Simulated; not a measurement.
Two isomers of C2H7AlOSi: A = `[CH2]1O[SiH2][CH2][AlH]1`, B = `O[SiH]1C[CH2][AlH]1`.

Program: an electronic-structure code. Geometries: PBE0-D4/def2-TZVP. ΔE: electronic, gas phase. CBS: MP2 limit from def2 TZ/QZ plus the TZ coupled-cluster correction, frozen cores. DFT in def2-TZVPP. B3LYP here is the variant with VWN-RPA as its local correlation; programs differ in this. One conformer a species, not always the lowest.

Question: Which is lower in electronic energy at CCSD(T)/CBS, and by how much? (An estimate is asked.)

Answer: Computed: A, by 33.8 kJ/mol.

Question: Give E(B) − E(A) in kJ/mol with r2SCAN-D4, B3LYP, ωB97M-V, MP2/def2-TZVPP, HF/def2-TZVPP, B2PLYP, CCSD/def2-TZVPP. (Estimate.)

Answer: Computed: r2SCAN-D4 38.6, B3LYP 38.3, ωB97M-V 41.7, MP2/def2-TZVPP 35.3, HF/def2-TZVPP 48.3, B2PLYP 38.7, CCSD/def2-TZVPP 35.7. None reverses the order clearly.

Largest T1 diagnostic: 0.012.

In def2-TZVPP, CCSD(T) changes the Hartree–Fock value by −13.8 kJ/mol (the triples alone add −1.2 kJ/mol) and MP2 changes it by −12.9 kJ/mol. From PBE to PBE0 (25 % exact exchange), in def2-TZVPP and without D4, E(B) − E(A) moves by +3.2 kJ/mol.

Wall times of runs on species here (12 atoms): PBE0-D4/def2-TZVPP single point (2 runs), 1.4 to 5.5 s each; PBE0-D4/def2-TZVP vibrational analysis, 3.5 min. They ran on 4 threads of AMD EPYC 9R45 or Arm Neoverse V1 (where recorded). Some hosts were shared, so the times are rough. The program was a development build.
